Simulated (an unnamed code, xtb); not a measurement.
One start relaxed at several levels (xtb for GFN2-xTB, else the unnamed code in def2-TZVP; the unnamed code runs restricted): Ti2H8, start arrangement: direct bond, ends eclipsed.

```xyz
10

Ti    -0.4944    -1.0481    -1.1032
Ti     0.4944     1.0481     1.1032
H     -0.7446    -0.0146    -2.6898
H     -2.3991    -1.0540    -0.9608
H     -0.5498    -2.7291    -0.1982
H      1.1047    -1.6897    -1.9272
H      0.5498     2.7291     0.1982
H     -1.1047     1.6897     1.9272
H      0.7446     0.0146     2.6898
H      2.3991     1.0540     0.9608
```
Charge 0, spin multiplicity 1.

The start has about D4h symmetry, which a relaxation tends to keep; saddle points are then followed down their imaginary modes, and whether a run stops on one can hang on numerical noise. Bonds are judged by distance (1.2 times the sum of covalent radii, 1.32 for bridging hydrogen, 1.5 where pieces are held stiffly; atoms across a flat four-ring of two O, N, S or halogen bridges, and doubly bridged s-block atoms, are not joined).

| level | first stationary point | lowering from it (kcal/mol) | final structure | point group | Ti–Ti bonds (Å) | Ti–H bonds (Å) | lowest mode (cm⁻¹) | rough cost (core-s, shared machine) |
|---|---|---|---|---|---|---|---|---|
| GFN2-xTB | saddle of order 5, 396i, 146i, 146i, 80i cm⁻¹ | 17.7 | network as at the start; three-dimensional, 9 bonds (2 Ti with 5 neighbours) | D2d | 3.201 | 1.726 to 1.760 | 143 | - |
| PBE0-D3(BJ) | minimum | 0.0 | three-dimensional, 13 bonds (4 H with 2 neighbours, 2 Ti with 7 neighbours) | C2h | 2.382 | 1.660 to 1.875 | 277 | 900 |

PBE0-D3(BJ): Another start of this set ends 2.60 kcal/mol lower at this level (three-dimensional, 12 bonds (3 H with 2 neighbours, 1 Ti with 6 neighbours, 1 Ti with 7 neighbours); Cs).
